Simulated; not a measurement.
```yaml
crystal:
  periodic: [false, false, false]
  atoms:
    - {symbol: C, position_ang: [-2.076082, 1.094202, 0.052759]}
    - {symbol: In, position_ang: [-0.193028, 0.041934, 0.546566]}
    - {symbol: C, position_ang: [1.349224, -1.012067, -0.790059]}
    - {symbol: Cl, position_ang: [0.856272, 0.805562, 2.425781]}
    - {symbol: H, position_ang: [-2.418622, 1.719287, 0.742110]}
    - {symbol: H, position_ang: [-2.597243, 0.942256, -0.712723]}
    - {symbol: H, position_ang: [1.673076, -1.740049, -0.129408]}
    - {symbol: H, position_ang: [0.752280, -1.400350, -1.674657]}
    - {symbol: H, position_ang: [2.116780, -0.317584, -1.068404]}
basis:
  gaussian: {orbitals: STO-3G}
magnetization: {spin_polarized: true, initial_magnetization: 1}
hamiltonian: {xc: {name: PBE0}}
relax: {f_tol: 0.001, max_steps: 2}
```

```sh
$ dft run in.yaml --threads 4 --pin off --events-out ev --progress --plain --max-ram 10444MiB
```

Shortened log:

```
Functional definition: PBE0
704 factors; integrals over basis functions are off by at most 1.9e-5 eV
mean field evaluation 1: about -169191.9401 eV, gradient 1.7e1 eV
mean field evaluation 2: about -169192.3327 eV, gradient 1.6e1 eV
mean field evaluation 4: about -169194.6598 eV, gradient 8.6e-1 eV
mean field evaluation 8: about -169194.6182 eV, gradient 4.6e-2 eV
mean field -169194.61821906 eV, -6217.7875353190 hartree, gradient 3.9e-5 eV, S^2 0.756266; 0 other end points of the search recorded, 0 dependent functions left out
reference -169194.61823825 eV, -6217.7875360243 hartree; 42, 41 occupied and 9, 10 virtual orbitals, 704 factors
relax step   1: F+E_penalty+E_count = -169194.61821906 eV  Δ(F+E_penalty+E_count) = +0.000e0 eV  max|allowed force component| = 9.991e0 eV/Å  Δτ_max = 0.0000 Å  (25 SCF iters, accepted)
704 factors; integrals over basis functions are off by at most 1.8e-5 eV
mean field -169196.73427923 eV, -6217.8652990962 hartree, gradient 8.0e-6 eV, S^2 0.755001; 0 other end points of the search recorded, 0 dependent functions left out
reference -169196.73429798 eV, -6217.8652997851 hartree; 42, 41 occupied and 9, 10 virtual orbitals, 704 factors
relax step   2: F+E_penalty+E_count = -169196.73427923 eV  Δ(F+E_penalty+E_count) = -2.116e0 eV  max|allowed force component| = 2.680e0 eV/Å  Δτ_max = 0.1950 Å  (30 SCF iters, accepted)
Error: geometry relaxation did not converge after 2 steps: max|allowed force component| = 2.68e0 eV/Å (threshold 1.0e-3). Raise `relax.max_steps` over both its present limit and 2, loosen `relax.f_tol`, or start from a geometry closer to equilibrium. Where this run's directory can be resumed (`checkpoint.write`), a resume goes on for up to `relax.max_steps` more
```

(1) Something in this input is off. What?

## Answers

(1) The relaxation is allowed too few steps for its threshold. The calculation stopped without meeting its thresholds.

The run that failed lasted 3 s of wall time on 4 threads of Arm Neoverse V1. The host was shared, so the time is rough. The program was a development build.
